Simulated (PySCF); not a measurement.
BaCl (SMILES [Cl][Ba]), doublet, at a GFN2-xTB geometry (such geometries of metal compounds can be far from the true shape) (the spin is typed, not shown lowest) (core potentials on Ba).

PySCF was given this input:
```python
from pyscf import gto, scf, dft

mol = gto.Mole()
mol.atom = '''
    Ba   -0.00000000   -0.00000000   -0.58554041
    Cl    0.00000000    0.00000000    1.92883900
'''
mol.basis = 'def2-svp'
mol.ecp = {'Ba': 'def2-svp'}
mol.spin = 1
mol.verbose = 4
mol.build()

mf = dft.UKS(mol)
mf.xc = 'tpssh'
mf.kernel()
```

Problem. What does this run give for the Mulliken (on the basis functions themselves) charges in atom order, number of basis functions, nuclear repulsion energy, <S^2>, total energy, dipole moment?

Solution. 
```yaml
Mulliken (on the basis functions themselves) charges in atom order: Ba1 0.41, Cl2 -0.41
number_of_basis_functions: 41
nuclear_repulsion_energy: 35.7783 Eh
"<S^2>": 0.750
total_energy: -485.5945 Eh
dipole_moment: 4.06 D
```

These values belong to the state on which the SCF converged, which isn't shown to be the lowest.
